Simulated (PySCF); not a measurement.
# Correlation energy of C²⁺ (carbon, charge +2)

[He] 2p2, high-spin 3P determinant (an excited configuration). All numbers are calculated (PySCF 2.14, no relativity, point nucleus, in cc-pVQZ (5s4p3d2f1g, 55 functions)). Frozen: 1s2; 2 electrons correlated.

With two correlated electrons CCSD is exact within the correlated space (frozen core and kept virtual orbitals).

```json
{"level": "CCSD", "correlation energy (mhartree)": "-9.49"}
```

Diagnostics: T1 = 0.00042, D1 = 0.0006, largest double amplitude 0.019.

Problem. Is a single reference adequate?

Solution. Yes: T1 lies below 0.03 and no double amplitude reaches 0.07.
